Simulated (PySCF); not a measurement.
**A ladder of Hamiltonians for Th⁸⁶⁺ (thorium, charge +86)**

Occupied: 1s1/2, 2s1/2. Hartree-Fock calculated with PySCF 2.14 in an uncontracted even-tempered set (18 s from 28 bohr⁻², ratio 2.3; 16 p from 33 bohr⁻², ratio 2.3), Gaussian nucleus throughout. NR is non-relativistic, sf-X2C the spin-free one-electron X2C Hamiltonian, X2C adds the bare one-electron spin-orbit term, X2C-SNSO screens it by Boettger's factors, DC is four-component Dirac-Coulomb, and the Gaunt and Breit terms are added at first order (total energies over the DC spinors, levels after relaxing the spinors in that mean field). QED terms are absent. Levels marked empty are virtual spinors of this ion.

```
   level (eV)         NR     sf-X2C        X2C   X2C-SNSO
        1s1/2  -107708.3  -122252.2  -122252.2  -122252.2
        2s1/2   -26219.8   -30733.5   -30733.5   -30733.5
2p1/2 (empty)   -25705.7   -27281.0   -30088.1   -30006.6
2p3/2 (empty)   -25705.7   -27281.0   -26294.8   -26314.8
3s1/2 (empty)   -11387.1   -12904.1   -12904.1   -12904.1
```

Problem. Where do the four-component calculations put these levels?

Solution. 1s1/2: DC -122436.6, DC+Gaunt -122098.9, DC+Breit -122103.1; 2s1/2: DC -30758.7, DC+Gaunt -30715.7, DC+Breit -30720.1; 2p1/2 (empty): DC -30040.0, DC+Gaunt -29962.5, DC+Breit -29971.8; 2p3/2 (empty): DC -26319.9, DC+Gaunt -26282.0, DC+Breit -26291.5; 3s1/2 (empty): DC -12910.9, DC+Gaunt -12899.1, DC+Breit -12901.0 (eV).

| Hamiltonian | E (hartree) | E − E(DC) (hartree) | CPU seconds |
| --- | --- | --- | --- |
| NR | -9983.2909 | 1449.1453 | 0.63 |
| sf-X2C | -11424.6414 | 7.7948 | 0.39 |
| X2C | -11424.6414 | 7.7948 | 0.39 |
| X2C-SNSO | -11424.6414 | 7.7948 | 0.39 |
| DC | -11432.4362 | 0.0000 | 7.8 |
| DC+Gaunt | -11418.2958 | 14.1404 | 13 |
| DC+Breit | -11418.6248 | 13.8114 | 110 |

Weight of the small component: 1s1/2 0.122, 2s1/2 0.0304, 2p1/2 0.0301, 2p3/2 0.0263, 3s1/2 0.0127.

Koopmans' value for the highest occupied level at DC+Breit: 30720.1 eV, against an ionisation energy of 30680 ± 240 eV (theoretical estimate listed by NIST; NIST Atomic Spectra Database, ionization energies); the former lacks relaxation, correlation, QED and recoil.

The whole ladder took 140 s of wall time on 1 thread of Neoverse-N1 (shared host), launched as `OMP_NUM_THREADS=1 python relrun2.py TASK.json OUT` (a driver that calls PySCF for each Hamiltonian).
